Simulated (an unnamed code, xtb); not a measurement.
One start, two levels: WF6, start shape: trigonal prismatic.

```xyz
7

W      0.0000     0.0000     0.0000
F      0.3730     2.2553    -0.1312
F     -0.9113     0.6062     2.0112
F      1.9310     0.0905     1.2273
F     -0.5554     0.2873    -2.2027
F     -1.8398    -1.3619    -0.0603
F      1.0025    -1.8776    -0.8442
```
Charge 0, spin multiplicity 1.

With GFN2-xTB as run in xtb the first stationary point (first-order saddle, 65i cm⁻¹; D3h, trigonal prismatic, probably held by the symmetry of the start) lies 98.3 kcal/mol below the start; after following the imaginary mode down by a further 7.59 kcal/mol, the intended bonds are there, in a shape that is octahedral; point group Oh.

Q: What does B3LYP (VWN5)/def2-TZVP with def2 ECPs, restricted in the unnamed code give from the same start?

A: The same connectivity: the first stationary point (first-order saddle, 105i cm⁻¹; D3h, trigonal prismatic, probably held by the symmetry of the start) lies 250.0 kcal/mol below the start; after following the imaginary mode down by a further 15.8 kcal/mol, the intended bonds are there, in a shape that is octahedral; point group Oh.
Distances (Å): W1–F2 1.846, W1–F3 1.846, W1–F4 1.846, W1–F5 1.846, W1–F6 1.846, W1–F7 1.846; angles (°): F2–W1–F3 90.0, F2–W1–F4 90.0, F2–W1–F5 90.0, F2–W1–F6 90.0, F2–W1–F7 180.0, F3–W1–F4 90.0, F3–W1–F5 180.0, F3–W1–F6 90.0, F3–W1–F7 90.0, F4–W1–F5 90.0, F4–W1–F6 180.0, F4–W1–F7 90.0, F5–W1–F6 90.0, F5–W1–F7 90.0 (the first ones only). Spin–orbit coupling is left out, which matters for heavy atoms. Bonds are judged by distance (1.2 times the sum of covalent radii, 1.32 for bridging hydrogen, 1.5 where pieces are held stiffly; atoms across a flat four-ring of two O, N, S or halogen bridges, and doubly bridged s-block atoms, are not joined).
